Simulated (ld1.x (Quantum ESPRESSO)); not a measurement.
Building the ultrasoft potential for scandium (PBE, scalar-relativistic).

```json
{"Element": "Sc", "Generator": "ld1.x (Quantum ESPRESSO) 7.5", "Type": "ultrasoft", "Functional": "PBE", "Relativity": "scalar-relativistic", "Frozen core": "[Ne]", "Valence charge": "11", "Reference configuration": "3s2 3p6 3d2 4s1 4p0", "Partial waves": "3s (bound): rcut 1.95, rcutus 2.35 bohr; 4s (bound): rcut 1.95, rcutus 2.35 bohr; 3p (bound): rcut 1.75, rcutus 2.00 bohr; 4p (bound, empty): rcut 1.75, rcutus 2.00 bohr; 3d (bound): rcut 1.70, rcutus 2.05 bohr; 3d channel at 2.5 Ry: rcut 1.70, rcutus 2.05 bohr", "Local potential": "all-electron potential smoothed inside 2.30 bohr (lloc = -1)", "Core correction": "none", "Augmentation charge": "PSQ, inside the norm-conserving radii"}
```

All-electron outer shells of the reference configuration (PBE, scalar-relativistic, ld1.x):

```json
{"shell": "2s", "level (eV)": "-471.04", "outermost node (bohr)": "0.10", "outermost maximum (bohr)": "0.28"}
{"shell": "2p", "level (eV)": "-385.02", "outermost node (bohr)": "–", "outermost maximum (bohr)": "0.23"}
{"shell": "3s", "level (eV)": "-52.14", "outermost node (bohr)": "0.42", "outermost maximum (bohr)": "0.93"}
{"shell": "3p", "level (eV)": "-30.89", "outermost node (bohr)": "0.39", "outermost maximum (bohr)": "0.97"}
{"shell": "4s", "level (eV)": "-3.56", "outermost node (bohr)": "1.34", "outermost maximum (bohr)": "3.26"}
{"shell": "3d", "level (eV)": "-1.36", "outermost node (bohr)": "–", "outermost maximum (bohr)": "1.15"}
{"shell": "4p", "level (eV)": "-1.18", "outermost node (bohr)": "1.52", "outermost maximum (bohr)": "4.39"}
```

Q: Estimate the cutoffs (Ry, on a coarse ladder) from which the occupation-weighted sum of valence levels, in a spherical-Bessel basis at the reference potential, stays within 10 and 1 mRy of its value at 400 Ry.

A: 21 Ry and 35 Ry.

Q: Does the potential have ghost states?

A: No extra level below or beside the all-electron valence levels (s, p, d, f tested).

Q: Is the overlap operator S = 1 + Σ q|β⟩⟨β| positive definite (Bessel basis up to 400 Ry)?

A: Yes: its lowest eigenvalue is 0.08 (s channel).

Test run stopped at test 1 of 7 (negative rho).

Cost: the calculation behind this took 1 s on one thread (processor not recorded).
